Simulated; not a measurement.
Reactions of `[OH][K]`.

Program: an electronic-structure code. Geometries: PBE0-D4/def2-TZVP. ΔE: electronic, gas phase. CCSD(T)/CBS is the MP2 limit (def2-TZVPP, def2-QZVPP) plus CCSD(T) − MP2 in def2-TZVPP, frozen cores. This one scheme is used for every species, atoms too. DFT in def2-TZVPP. B3LYP here is the variant with VWN-RPA as its local correlation; programs differ in this. No spin–orbit coupling; open shells (•) take unrestricted orbitals. Spin–orbit coupling would lower the free atoms: a little for O. def2 core potentials past Kr. For Br, I, K outer-core shells are correlated without core-valence functions, so the limit isn't a true one: a few kJ/mol of doubt a bond, and 10 to 20 or more in all where bonds break to atoms. Scalar relativity is left out up to krypton. Each species was taken in one conformer, which may not be the lowest.

```json
{"reaction": "`[OH][K]` + NH₃ → `[NH2][K]` + H₂O", "B3LYP-D4 (kcal/mol)": "21.2", "LDA (SPW92) (kcal/mol)": "20.4", "ωB97X-V (kcal/mol)": "21.5", "CCSD(T)/CBS(def2) (kcal/mol)": "20.7"}
{"reaction": "`[OH][K]` + H–F → `[F][K]` + H₂O", "B3LYP-D4 (kcal/mol)": "-19.0", "LDA (SPW92) (kcal/mol)": "-17.8", "ωB97X-V (kcal/mol)": "-19.0", "CCSD(T)/CBS(def2) (kcal/mol)": "-17.2"}
{"reaction": "`[OH][K]` + HBr → `[K][Br]` + H₂O", "B3LYP-D4 (kcal/mol)": "-41.5", "LDA (SPW92) (kcal/mol)": "-38.9", "ωB97X-V (kcal/mol)": "-43.0", "CCSD(T)/CBS(def2) (kcal/mol)": "-41.1"}
{"reaction": "`[OH][K]` + H₂S → `[SH][K]` + H₂O", "B3LYP-D4 (kcal/mol)": "-14.9", "LDA (SPW92) (kcal/mol)": "-14.5", "ωB97X-V (kcal/mol)": "-15.2", "CCSD(T)/CBS(def2) (kcal/mol)": "-15.4"}
{"reaction": "`[OH][K]` + H₂ → `[KH]` + H₂O", "B3LYP-D4 (kcal/mol)": "22.3", "LDA (SPW92) (kcal/mol)": "20.3", "ωB97X-V (kcal/mol)": "23.0", "CCSD(T)/CBS(def2) (kcal/mol)": "25.6"}
{"reaction": "`[OH][K]` + `CC(=O)I` → `[K][I]` + `CC(=O)O`", "B3LYP-D4 (kcal/mol)": "-51.5", "LDA (SPW92) (kcal/mol)": "-52.3", "ωB97X-V (kcal/mol)": "-57.8", "CCSD(T)/CBS(def2) (kcal/mol)": "-50.8"}
{"reaction": "`[OH][K]` + `CNC` → `C[N](C)[K]` + H₂O", "B3LYP-D4 (kcal/mol)": "20.7", "LDA (SPW92) (kcal/mol)": "19.2", "ωB97X-V (kcal/mol)": "22.1", "CCSD(T)/CBS(def2) (kcal/mol)": "21.2"}
{"reaction": "`[OH][K]` → K• + `[OH]`•", "B3LYP-D4 (kcal/mol)": "77.5", "LDA (SPW92) (kcal/mol)": "94.6", "ωB97X-V (kcal/mol)": "81.2", "CCSD(T)/CBS(def2) (kcal/mol)": "85.2"}
{"reaction": "`[OH][K]` → H• + K• + O•", "B3LYP-D4 (kcal/mol)": "185.1", "LDA (SPW92) (kcal/mol)": "218.0", "ωB97X-V (kcal/mol)": "187.8", "CCSD(T)/CBS(def2) (kcal/mol)": "192.7"}
```

Largest T1 diagnostic: 0.017, for `[KH]`.

Wall times of runs on species here (2 to 10 atoms): PBE0-D4/def2-TZVPP single point (18 runs), 0.05 to 3.4 s each; B3LYP-D4/def2-TZVPP single point (18 runs), 0.1 to 5.5 s each; wB97X-V/def2-TZVPP single point (18 runs), 0.15 to 11 s each; PBE0-D4/def2-TZVP relaxation (18 runs), 0.15 to 25 s each; PBE0-D4/def2-TZVP vibrational analysis (18 runs), 0.15 s to 2.4 min each; MP2/def2-QZVPP single point (4 runs), 8.5 to 22 s each. They ran on 2 to 4 threads of AMD EPYC 7R13 or Arm Neoverse V1 (where recorded). Some hosts were shared with other jobs. The program was a development build.
